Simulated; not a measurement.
Consider the redistribution: `N[Si@H](F)[Si@@H](N)F` + `C[O][Au]` → `CO[Si@@H](N)[Si@H](N)F` + `[F][Au]`.

Computed with an electronic-structure code on PBE0-D4/def2-TZVP structures; ΔE is electronic, products minus reactants. CCSD(T)/CBS adds triple-zeta CCSD(T) − MP2 to the extrapolated MP2 energy (def2 sets, frozen cores). DFT in def2-TZVPP. Elements past krypton have def2 core potentials. For Au outer-core shells are correlated without core-valence functions, which leaves a few kJ/mol of doubt a bond. Each species was taken in one conformer, which may not be the lowest.

`N[Si@H](F)[Si@@H](N)F`:

Cartesian coordinates in Å:
```
N 1.970 -0.341 0.163
Si 0.787 0.724 0.774
F 1.205 2.279 0.737
Si -1.110 0.413 -0.564
N -1.749 -1.118 -0.194
F -0.591 0.553 -2.087
H 2.145 -0.402 -0.827
H 2.782 -0.598 0.700
H 0.612 0.396 2.211
H -2.214 1.395 -0.428
H -1.154 -1.913 -0.036
H -2.684 -1.390 -0.449
```

`C[O][Au]`:

```xyz
6

C    -0.136    0.153   -0.451
O     0.810   -0.543    0.310
Au    0.458   -0.624    2.235
H    -0.214    1.214   -0.186
H     0.220    0.095   -1.489
H    -1.137   -0.294   -0.418
```

`CO[Si@@H](N)[Si@H](N)F`:

```xyz
16

C     0.983   -1.486    1.157
O     1.534   -0.474    0.348
Si    0.725    0.161   -0.949
N     0.183   -0.955   -2.123
Si   -1.204    1.245   -0.165
N    -0.836    1.957    1.333
F    -2.354    0.105   -0.083
H     1.670   -1.678    1.983
H     0.011   -1.194    1.575
H     0.844   -2.416    0.595
H     1.735    1.057   -1.561
H     0.796   -1.436   -2.759
H    -0.722   -1.390   -2.060
H    -1.802    2.296   -1.028
H    -0.143    1.569    1.950
H    -1.420    2.638    1.789
```

`[F][Au]`:

Cartesian coordinates in Å:
```
F 0.776 0.581 -0.026
Au -0.776 -0.581 0.026
```

CCSD(T)/CBS gives +13.0 kcal/mol.

Another level gave +5.3 kcal/mol. Which?
A. HF/def2-TZVPP
B. PBE0-D4/def2-TZVPP
C. PBE-D4/def2-TZVPP
D. ωB97M-V/def2-TZVPP

A. HF/def2-TZVPP 5.3, PBE0-D4 11.4, PBE-D4 14.1, ωB97M-V 8.2 kcal/mol.

Largest T1 diagnostic among the species: 0.033, so the coupled-cluster value is less sure than usual.

The D4 term adds −1.6 kcal/mol with B3LYP and −1.0 kcal/mol with PBE0; it sums over pairs of atoms, weighted by their polarisabilities, and B3LYP, whose exchange is more repulsive, gets the larger term. From PBE to PBE0 (25 % exact exchange), in def2-TZVPP and without D4, ΔE moves by −2.7 kcal/mol. In def2-TZVPP, CCSD(T) changes the Hartree–Fock value by +8.2 kcal/mol (the triples alone add +1.3 kcal/mol) and MP2 changes it by +10.7 kcal/mol.

B3LYP here is the variant with VWN-RPA as its local correlation; programs differ in this.

CCSD(T)/CBS has its own doubt, a few kJ/mol and more with outer-core shells, so smaller differences from it don't rank the levels.

Wall times of runs on species here (2 to 16 atoms): PBE0-D4/def2-TZVPP single point (4 runs), 0.7 to 6 s each on 2 to 3 threads, plus one NVIDIA H100 GPU for 2 of the runs; B97M-V/def2-TZVPP single point (3 runs), 2 to 4.4 s each on 2 to 3 threads, plus one NVIDIA H100 GPU for one of the runs; CCSD(T)/def2-TZVPP single point (4 runs), 2.9 to 46 s each on 2 to 3 threads, plus one NVIDIA H100 GPU for 2 of the runs; PBE0-D4/def2-TZVP relaxation (4 runs), 2.6 to 89 s each on 2 to 3 threads, plus one NVIDIA H100 GPU for 2 of the runs. The processor was AMD EPYC 7R13 (where recorded). Some hosts and some GPUs were shared with other jobs. The program was a development build.
